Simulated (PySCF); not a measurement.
**Removing the step error of a finite difference**

System: HBeFSe (SMILES [F][Be][SeH]), singlet, geometry from GFN2-xTB (such geometries of metal compounds can be far from the true shape), atoms displaced at random by about 0.03 Å a coordinate. Level: HF/6-31G, gradient run with PySCF. Sums are taken with unrounded values, so a last digit can differ.

Central differences of the energy along z of atom 4 gave a gradient component of -0.023831 Eh/bohr at step 0.05 and -0.025709 Eh/bohr at step 0.2 (atomic units).

Task: Extrapolate to zero step.

Result: The leading error of a symmetric difference goes as h², so A(h) = A0 + c h². Then c = (-0.025709 - (-0.023831))/(0.2² - 0.05²) = -0.0501 (atomic units) and A0 = -0.023831 - c × 0.05² = -0.023706 Eh/bohr. The analytic value from the same program and level is -0.023706 Eh/bohr: the smaller step missed it by -0.000126, the extrapolation by 0.000000.
